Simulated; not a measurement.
Reaction (substitution at a C–Ge bond): `[SiH3]/C=[CH]/[GeH3]` + NH₃ → `N/C=C/[SiH3]` + GeH₄

Computed with an electronic-structure code on PBE0-D4/def2-TZVP structures; ΔE is electronic, products minus reactants. CCSD(T)/CBS is the MP2 limit (def2-TZVPP, def2-QZVPP) plus CCSD(T) − MP2 in def2-TZVPP, frozen cores. This one scheme is used for every species. Double bonds are as drawn, so ΔE can hold a change between cis and trans. For Ge outer-core shells are correlated without core-valence functions, which leaves a few kJ/mol of doubt a bond. Scalar relativity is left out up to krypton. Each species was taken in one conformer, which may not be the lowest.

| species | CCSD(T)/CBS(def2) energy (Eh) |
| --- | --- |
| `[SiH3]/C=[CH]/[GeH3]` | -2446.06862 |
| NH₃ | -56.50880 |
| `N/C=C/[SiH3]` | -424.07389 |
| GeH₄ | -2078.49493 |

Work out ΔE.

ΔE = (-424.07389) + (-2078.49493) − (-2446.06862) − (-56.50880) = 0.00860 Eh = +5.4 kcal/mol.

Largest T1 diagnostic among the species: 0.012.

In def2-TZVPP, CCSD(T) changes the Hartree–Fock value by +3.5 kcal/mol (the triples alone add +0.2 kcal/mol) and MP2 changes it by +3.6 kcal/mol. At CCSD(T), def2-SVP lies −5.8 kcal/mol from the extrapolated value and def2-TZVPP −0.3 kcal/mol. Leaving LDA and LC-ωPBE aside and taking each functional with its dispersion term where it has one, the values, not all of them listed here, spread over 2.3 kcal/mol, from B97M-V to B2PLYP. LDA lies −3.4 kcal/mol from PBE without D4.

Wall-clock times of runs on species here (4 to 12 atoms): PBE0-D4/def2-TZVPP single point (4 runs), 0.46 to 2.9 s each; PBE0-D4/def2-TZVP vibrational analysis (4 runs), 7.5 s to 2.4 min each. They ran on 2 to 4 threads of various AMD EPYC, Arm Neoverse and Intel Xeon processors (where recorded). Some hosts were shared, so the times are rough. The program was a development build.
